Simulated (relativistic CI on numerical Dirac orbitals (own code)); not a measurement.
Slater and spin-orbit integrals, Rn68+

Calculated at this level of theory: Dirac-Coulomb-Breit CI, orbitals from a KLI potential per configuration, model QED (radiative potential, 1s self-energy scaled to tabulated hydrogen-like ionisation energies), unscaled Slater integrals (own radial code, finite nucleus).

Slater integrals F^k, G^k are unscaled and averaged over j, outside the closed core [Ne]; ζ comes from projecting the Hamiltonian with its Breit term on Σ l·s of the shell.

- 3s2.3p5.3d: ζ(3p) = 3.873e+06, F^2(3p,3d) = 642920, G^1(3p,3d) = 670610, G^3(3p,3d) = 451240, ζ(3d) = 506940 cm⁻¹; <r>(3p) = 0.1525, <r^2>(3p) = 0.02706, <r>(3d) = 0.1367, <r^2>(3d) = 0.02156 (bohr units).
- 3s.3p6.3d: G^2(3s,3d) = 529570, ζ(3d) = 508780 cm⁻¹; <r>(3s) = 0.1531, <r^2>(3s) = 0.0269, <r>(3d) = 0.1367, <r^2>(3d) = 0.02158 (bohr units).
- 3s2.3p5.4s: ζ(3p) = 3.9014e+06, G^1(3p,4s) = 88937 cm⁻¹; <r>(3p) = 0.152, <r^2>(3p) = 0.02687, <r>(4s) = 0.289, <r^2>(4s) = 0.09435 (bohr units).

Averages of the first 10 configurations, taken without configuration mixing, which lowers the lowest level and can move excited configurations by several eV; other configurations of the list can lie among them:

```
Configuration  Parity  States  Average energy above the lowest level (eV)
      3s2.3p6    even       1                                         0.6
   3s2.3p5.3d     odd      60                                       645.8
    3s.3p6.3d    even      20                                      1404.2
   3s2.3p5.4s     odd      12                                      3646.7
   3s2.3p5.4p    even      36                                      3940.2
   3s2.3p5.4d     odd      60                                      4206.7
   3s2.3p5.4f    even      84                                      4360.9
    3s.3p6.4s    even       4                                      4408.7
      3p6.3d2    even      45                                      2822.1
      3p5.3d3     odd     720                                      3464.2
```

The run behind this took 1.1 s (wall time) on one thread of Intel Xeon 6975P-C (Granite Rapids). The host was shared, so the time is rough.
